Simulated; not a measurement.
Geometry optimisation, DFT PBE-D3(BJ), scalar-relativistic, plane waves, PAW.

Input:

```yaml
crystal:
  lattice:
    - [7.53, 0.0, 0.0]
    - [-3.765, 6.521171, 0.0]
    - [0.0, 0.0, 13.0]
  atoms:
    - { symbol: B, position: [0.0, 0.0, 0.07692308] }
    - { symbol: "N", position: [0.22222222, 0.11111112, 0.07692308] }
    - { symbol: B, position: [1.0e-08, 0.33333335, 0.07692308] }
    - { symbol: "N", position: [0.22222223, 0.44444446, 0.07692308] }
    - { symbol: B, position: [1.0e-08, 0.6666667, 0.07692308] }
    - { symbol: "N", position: [0.22222224, 0.77777781, 0.07692308] }
    - { symbol: B, position: [0.33333333, 0.0, 0.07692308] }
    - { symbol: "N", position: [0.55555556, 0.11111112, 0.07692308] }
    - { symbol: B, position: [0.33333334, 0.33333335, 0.07692308] }
    - { symbol: "N", position: [0.55555557, 0.44444446, 0.07692308] }
    - { symbol: B, position: [0.33333335, 0.6666667, 0.07692308] }
    - { symbol: "N", position: [0.55555557, 0.77777781, 0.07692308] }
    - { symbol: B, position: [0.66666667, 0.0, 0.07692308] }
    - { symbol: "N", position: [0.88888889, 0.11111112, 0.07692308] }
    - { symbol: B, position: [0.66666667, 0.33333335, 0.07692308] }
    - { symbol: "N", position: [0.8888889, 0.44444446, 0.07692308] }
    - { symbol: B, position: [0.66666668, 0.6666667, 0.07692308] }
    - { symbol: "N", position: [0.88888891, 0.77777781, 0.07692308] }
    - { symbol: S, position: [0.77777779, 0.72222225, 0.21461538] }
    - { symbol: H, position: [0.37037038, 0.62962966, 0.15923077] }
    - { symbol: H, position: [0.59374088, 0.55619438, 0.24538462] }
basis:
  ecutwfc: 420.0
kpoints:
  mp_grid: { grid: [2, 2, 1] }
hamiltonian:
  xc: pbe
  dispersion: d3bj
scf:
  occupations: { method: gaussian, width: 0.02 }
  lower_state_search: "off"
relax:
  f_tol: 0.03
  max_steps: 60
  adjacent_minimum: "off"
output:
  write_density: true
  write_potential: true
  elf: true
  volumetric_format: npy
```

Command:

```bash
$ dft run input.yaml --threads 1 --pin off --max-ram 3072MiB --backend cpu --events-out ev --progress --plain --runs-dir out
```

**Question.** Where does it end, and by what steps?

**Answer.** The run converged. Limits of this set-up: slab without dipole correction. After 19 steps the energy has fallen by 6.011 eV; H20 moved furthest, 1.30 Å. Parted: B11–H20, N18–S19. Joined: N12–H20.

```
step  energy less start (eV)  largest force component (eV/Å)  accepted
   0                  0.0000                           5.288       yes
   1                 -1.5931                           3.268       yes
   2                 -2.6716                           1.409       yes
   3                 -3.0929                           1.156       yes
   4                 -3.6382                           1.264       yes
   5                 -4.2190                           1.891       yes
   6                 -4.8722                           1.989       yes
   7                 -5.4870                           1.298       yes
   8                 -5.7500                           0.860       yes
   9                 -5.8203                           0.803       yes
  10                 -5.8913                           0.531       yes
  11                 -5.9148                           0.096       yes
  12                 -5.9221                           0.224       yes
  13                 -5.9350                           0.319       yes
  14                 -5.9233                           0.958        no
  15                 -5.9703                           0.460       yes
  16                 -6.0018                           0.214       yes
  17                 -6.0068                           0.225       yes
  18                 -6.0108                           0.054       yes
  19                 -6.0112                           0.017       yes
```

```xyz
21
Lattice="7.5300 0.0000 0.0000 -3.7650 6.5212 0.0000 0.0000 0.0000 13.0000" Properties=species:S:1:pos:R:3
B 0.010 -0.030 0.865
N 1.260 0.710 0.778
B -1.260 2.165 0.842
N 0.003 2.888 0.879
B -2.521 4.339 0.844
N -1.252 5.057 0.794
B 2.509 -0.010 0.789
N 3.770 0.712 0.784
B 1.277 2.163 0.858
N 2.513 2.873 0.934
B -0.040 4.314 0.935
N 1.212 5.086 1.309
B 5.020 0.035 0.922
N 6.276 0.710 0.871
B 3.757 2.171 0.834
N 5.022 2.885 0.844
B 2.603 4.279 1.465
N 3.779 5.065 0.945
S 2.828 4.251 3.475
H 1.085 5.190 2.348
H 1.966 3.239 3.735
```

Whether the end is a true minimum wasn't checked by a vibrational analysis.

Run time: 2.1 min on 1 thread of AMD EPYC 7B13 (Zen 3), with other jobs on the host, peak memory 0.82 GiB.
